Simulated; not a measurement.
Geometry (Å), basis def2-TZVPD:
```xyz
4

N     -1.08373     0.34847     0.21842
C      0.04923    -0.30284     0.14441
O      1.12873    -0.05184    -0.39477
H     -1.73912    -0.20754     0.76279
```

Output of a run of the program:

```
WARN dft: RAYON_NUM_THREADS=1 ignored (pool sized by the plan → 1); use --threads N
Functional definition: wB97X
integrals: 0.04 GiB planned
588 factors; their error is unknown
integrals: 0.07 GiB planned
174 factors; integrals over basis functions are off by at most 3.7e-5 eV
mean field: 0.41 GiB planned
mean field evaluation 1: about -4584.3516 eV, gradient 5.1e1 eV
mean field evaluation 2: about -4580.7697 eV, gradient 7.1e1 eV
mean field evaluation 4: about -4589.0725 eV, gradient 3.8e0 eV
mean field evaluation 8: about -4589.0995 eV, gradient 9.6e-2 eV
mean field evaluation 16: about -4589.1062 eV, gradient 1.8e-4 eV
mean field -4589.10621055 eV, -168.6465426298 hartree, gradient 3.5e-5 eV, S^2 0.000000; 0 other end points of the search recorded, 0 dependent functions left out
reference -4589.10617789 eV, -168.6465414294 hartree; 11, 11 occupied and 112, 112 virtual orbitals, 588 factors
Total energy: -4589.10617789 eV, -168.6465414294 hartree
```

Question: Write an input that produces this run.

Answer: This is not unique; one that fits is 
Input:
```yaml
crystal:
  periodic: [false, false, false]
  atoms:
    - {symbol: N, position_ang: [-1.08372836, 0.34847019, 0.21841752]}
    - {symbol: C, position_ang: [0.04922519, -0.30284415, 0.14440779]}
    - {symbol: O, position_ang: [1.12873348, -0.05183555, -0.39476997]}
    - {symbol: H, position_ang: [-1.73912049, -0.20754205, 0.76279038]}
basis:
  gaussian:
    orbitals: def2-TZVPD
hamiltonian:
  xc: {name: wB97X}
```
